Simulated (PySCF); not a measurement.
## Finite-field polarisability of Sc⁺ (scandium, charge +1)

[Ar] 3d1 4s1, high-spin 3D determinant. Computed with PySCF 2.14 in def2-TZVPPD (6s6p4d2f1g, 67 functions), with the non-relativistic Hamiltonian (point nucleus). Frozen: [Ar]. Energy changes in a uniform field (μhartree):

| axis | F (au) | HF | MP2 | CCSD | CCSD(T) |
| --- | --- | --- | --- | --- | --- |
| x | 0.0016 | -98.565 | -97.111 | -98.034 | -98.034 |
| x | 0.0032 | -394.309 | -388.522 | -392.257 | -392.257 |
| z | 0.0016 | -103.939 | -100.205 | -98.503 | -98.503 |
| z | 0.0032 | -415.945 | -401.110 | -394.446 | -394.446 |

By symmetry the remaining axis equals x.

Problem. Derive α along x at CCSD(T) from the two fields.

Solution. With ΔE = −αF²/2 − γF⁴/24, α = −(16 ΔE(F) − ΔE(2F))/(6F²) = 76.58 bohr³.

Problem. And the mean polarisability at each level?

Solution. The components xx, yy, zz at CCSD(T) are 76.58, 76.58, 76.93, the third axis being equal by symmetry to one of the two computed. Means: HF 78.40, MP2 76.66, CCSD 76.70, CCSD(T) 76.70 bohr³.
